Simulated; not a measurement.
Results of a calculation; reference values are marked as such.
Effect of the nuclear size on the californium ion Cf3+, [Rn] 5f9. Level of theory: Dirac Kohn-Sham, exchange-only LDA, spin-unpolarised, spherical densities, finite nucleus; open shells are shared between the two j in proportion to 2j + 1; Fermi nuclear charge, rms radius 5.84 fm (a radial shooting solver on a logarithmic mesh with Libxc functionals). The rms radius is varied about that value; shifts are against it.

| rms radius (fm) | total energy shift (eV) | density at nucleus (e/bohr^3) | 1s1/2 shift (meV) | 2s1/2 shift (meV) | 5p1/2 shift (meV) | 6s1/2 shift (meV) | 6p1/2 shift (meV) | 5f7/2 shift (meV) | 7s1/2 (empty) shift (meV) |
|---|---|---|---|---|---|---|---|---|---|
| 5.0371 | -168 | 1.128e+07 | -63900 | -11500 | -16.9 | -41.6 | -2.61 | 3.29 | -7.12 |
| 5.4695 | -79.2 | 1.069e+07 | -30100 | -5410 | -7.98 | -19.5 | -1.23 | 1.55 | -3.35 |
| 5.8435 | 0 | 1.023e+07 | 0.000 | 0.000 | 0.000 | 0.000 | 0.000 | 0.000 | 0.000 |
| 6.2701 | 92.5 | 9.766e+06 | 35100 | 6320 | 9.36 | 22.8 | 1.44 | -1.81 | 3.91 |
| 6.7492 | 199 | 9.302e+06 | 75500 | 13600 | 20.2 | 49.0 | 3.11 | -3.89 | 8.41 |

Slopes of the eigenvalues against <r^2> in GHz/fm^2, as finite differences over the two radii next to the reference (eigenvalue slopes, not the field-shift constants of lines): 1s1/2 1680000, 2s1/2 302000, 5p1/2 446, 6s1/2 1090, 6p1/2 68.8, 5f7/2 -86.2, 7s1/2 (empty) 187.

Timing: 5 timed runs behind this took 0.19 s of wall time each, on one thread (processor not recorded).
